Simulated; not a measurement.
Candidate structures and what became of them. AlHF. Multiplicity 2 throughout.

Calculation: PBE/def2-TZVP, unrestricted.

|  | start | first stationary point | final structure | point group | ΔE (kcal/mol) |
|---|---|---|---|---|---|
| A | bent 120 | minimum | same bonds, bent, 115° | Cs | 0.0 |
| B | linear | saddle of order 2 (C∞v; linear; against the end: Al–H 1.74 against 1.62 Å; sorted bond angles differing by up to 65°, perhaps another electronic state) | same bonds, bent, 115° | Cs | 0.0 |
| C | bent 90 | minimum | same bonds, bent, 115° | Cs | 0.0 |
| D | bent 150 | minimum | same bonds, bent, 115° | Cs | 0.0 |

A symmetric start tends to keep its symmetry and may stop on a saddle point; such points were followed down their imaginary modes. ΔE is the electronic energy of the final structure above the lowest one found. Bonds are judged by distance (1.2 times the sum of covalent radii, 1.32 for bridging hydrogen, 1.5 where pieces are held stiffly; atoms across a flat four-ring of two O, N, S or halogen bridges, and doubly bridged s-block atoms, are not joined). An optimiser finds the nearest stationary point, so a lower structure may exist.
